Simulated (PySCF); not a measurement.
# Pu (plutonium, neutral) across methods

[Rn] 5f6 7s2, high-spin 7F determinant. Calculation: PySCF 2.14, in cc-pVTZ-X2C; scalar relativity by spin-free X2C-1e.

```csv
method,E (hartree),mean ε 7s α (eV),mean ε 7s β (eV),mean ε 5f α (eV),Σ⟨r²⟩ (bohr²),⟨S²⟩
PBE,-29575.05,-3.981,-3.551,-2.876,98.32,12.009
r2SCAN,-29574.21,-4.055,-3.581,-3.181,99.46,12.018
LDA,-29557.97,-4.163,-3.744,-2.929,97.28,12.007
PBE0,-29574.27,-4.449,-4.069,-4.604,98.69,12.008
UHF,-29566.11420,-5.233,-4.907,-9.401,103.4,12.014
```

Spin-orbit coupling, absent here, splits the open shell strongly.

Cost: 5 timed runs behind this needed 3.9 to 21 s of wall time each (median 10 s), on 2 threads of Arm Neoverse V2. The hosts were shared, so the times are rough. Work shared with other runs, such as the integrals, isn't counted.
